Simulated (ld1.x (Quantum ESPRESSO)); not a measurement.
## Cutoff test, Zr, TM

| Property | Result |
| --- | --- |
| Element | Zr (Z = 40) |
| Generator | ld1.x (Quantum ESPRESSO) 7.5 |
| Type | norm-conserving Troullier–Martins (Kleinman–Bylander form) |
| Functional | PBE |
| Relativity | scalar-relativistic |
| Frozen core | [Ar] 3d10 |
| Valence charge | 12 |
| Reference configuration | 4s2 4p6 4d2 5s1.5 5p0 (charge +0.5) |
| Partial waves | 4s (bound): rc 1.90 bohr; 4d (bound): rc 2.20 bohr; 4p (bound): rc 2.25 bohr |
| Local potential | the p channel |
| Core correction | a·sin(br)/r model core inside 1.35 bohr |

Occupied shells without a wave of their own: 5s. They enter only through the test configuration that unscreens the potential, and ld1.x also counts them in the model core charge.

The pseudo-atom Hamiltonian at the reference potential is diagonalised in spherical Bessel functions j_l(qr) that vanish at 20 bohr, with q² up to the cutoff. All-electron valence levels (Ry): 4s -4.2399, 5s -0.5227, 4d -0.4896, 4p -2.6202, 5p -0.2773.

Q: How do the lowest levels (Ry) of each channel move with the cutoff, and are there ghosts?

A:

```
cutoff (Ry)     s #1     s #2     s #3     d #1     d #2     p #1     p #2    f #1    f #2  Σ f·Δε (mRy)
          8  -4.1689  -0.5472  -0.1071  -0.3057  -0.0342  -2.3062  -0.2437  0.0211  0.1183        2406.2
         10  -4.1702  -0.5509  -0.1080  -0.3555  -0.0393  -2.4589  -0.2597  0.0211  0.1182        1382.4
         15  -4.1973  -0.5515  -0.1081  -0.4316  -0.0459  -2.6043  -0.2807  0.0211  0.1181         302.7
         18  -4.2218  -0.5531  -0.1084  -0.4646  -0.0485  -2.6158  -0.2834  0.0211  0.1181         116.1
         21  -4.2315  -0.5542  -0.1086  -0.4772  -0.0496  -2.6192  -0.2846  0.0211  0.1181          49.5
         30  -4.2370  -0.5551  -0.1087  -0.4885  -0.0505  -2.6199  -0.2851  0.0211  0.1181          10.3
         35  -4.2372  -0.5551  -0.1087  -0.4895  -0.0506  -2.6201  -0.2851  0.0211  0.1181           7.3
         40  -4.2382  -0.5553  -0.1087  -0.4895  -0.0506  -2.6201  -0.2851  0.0211  0.1181           4.4
         45  -4.2390  -0.5554  -0.1088  -0.4895  -0.0506  -2.6202  -0.2851  0.0211  0.1181           2.5
         55  -4.2398  -0.5556  -0.1088  -0.4896  -0.0506  -2.6202  -0.2851  0.0211  0.1181           0.3
         60  -4.2398  -0.5556  -0.1088  -0.4896  -0.0506  -2.6202  -0.2851  0.0211  0.1181           0.2
        400  -4.2399  -0.5556  -0.1088  -0.4896  -0.0506  -2.6202  -0.2851  0.0211  0.1181           0.0
```

Result: no extra level below or beside the all-electron valence levels (s, d, p, f tested); 10 mRy is reached at 35 Ry and 1 mRy at 50 Ry.

The potential misses its own reference levels by up to 0.4 eV. ld1.x takes every shell without a wave as core, so the model core holds the 5s electrons as well and exchange and correlation see them twice. This cancels in the reference configuration, but the file is broken for other ones, and its errors say nothing about a proper core correction. Its largest configuration-test error is -1282 meV.

Cost: the run behind this took 2.1 s of wall time on one thread (processor not recorded).
